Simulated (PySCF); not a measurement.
# Orbital levels and atomic charges: C20H12S

System: C20H12S (heteroacene and heterole-fused PAH), SMILES c1ccc2cc3c(ccc4c5cscc5ccc34)cc2c1.

Cartesian coordinates (Å):
```
  1 C     5.206    0.250   -0.873
  2 C     5.013    0.673    0.458
  3 C     3.761    0.720    0.994
  4 C     2.628    0.349    0.228
  5 C     1.334    0.388    0.751
  6 C     0.216    0.025    0.008
  7 C     0.427   -0.402   -1.343
  8 C    -0.687   -0.783   -2.139
  9 C    -1.945   -0.748   -1.639
 10 C    -2.191   -0.329   -0.306
 11 C    -3.529   -0.296    0.211
 12 C    -4.701   -0.629   -0.422
 13 S    -6.064   -0.432    0.592
 14 C    -5.096    0.102    1.895
 15 C    -3.765    0.130    1.563
 16 C    -2.664    0.513    2.371
 17 C    -1.409    0.473    1.862
 18 C    -1.131    0.057    0.524
 19 C     1.712   -0.444   -1.868
 20 C     2.826   -0.078   -1.117
 21 C     4.142   -0.115   -1.640
 22 H     6.207    0.221   -1.276
 23 H     5.871    0.958    1.049
 24 H     3.612    1.044    2.014
 25 H     1.232    0.718    1.773
 26 H    -0.504   -1.102   -3.155
 27 H    -2.782   -1.039   -2.254
 28 H    -4.854   -0.978   -1.423
 29 H    -5.555    0.365    2.827
 30 H    -2.847    0.832    3.386
 31 H    -0.591    0.769    2.498
 32 H     1.849   -0.769   -2.891
 33 H     4.280   -0.441   -2.661
```

Method: wB97X-D/6-31G*, gas phase, PySCF, fitting set def2-universal-JFIT up to Ne and JKFIT beyond, grid level 1.

(1) Give the orbital energies near the gap.

(2) Give the partial charges of the non-hydrogen atoms.

Results:

(1) 
```tsv
orbital	eV
HOMO-4	-9.32
HOMO-3	-9.13
HOMO-2	-7.96
HOMO-1	-7.84
HOMO	-6.82
LUMO	-0.21
LUMO+1	0.81
LUMO+2	1.19
LUMO+3	2.39
```

(2) 
```csv
atom,Mulliken,IAO,Hirshfeld
C1,-0.18,-0.15,-0.05
C2,-0.17,-0.15,-0.05
C3,-0.21,-0.14,-0.05
C4,0.13,0.00,0.00
C5,-0.31,-0.14,-0.05
C6,0.05,0.00,0.00
C7,0.14,0.00,0.00
C8,-0.22,-0.14,-0.04
C9,-0.20,-0.14,-0.05
C10,0.07,0.00,0.00
C11,0.07,-0.02,-0.01
C12,-0.48,-0.34,-0.09
S13,0.31,0.38,0.09
C14,-0.49,-0.34,-0.08
C15,0.17,-0.02,-0.02
C16,-0.21,-0.14,-0.05
C17,-0.20,-0.15,-0.05
C18,0.04,-0.01,0.00
C19,-0.32,-0.14,-0.05
C20,0.13,0.00,0.00
C21,-0.20,-0.14,-0.05
```

The TDDFT wB97X-D/6-31G* run behind this (33 atoms in its input) needed 5.3 min (wall time) on one thread of Arm Neoverse N1, with a peak memory of 0.62 GiB. The host was shared, so the time is rough.
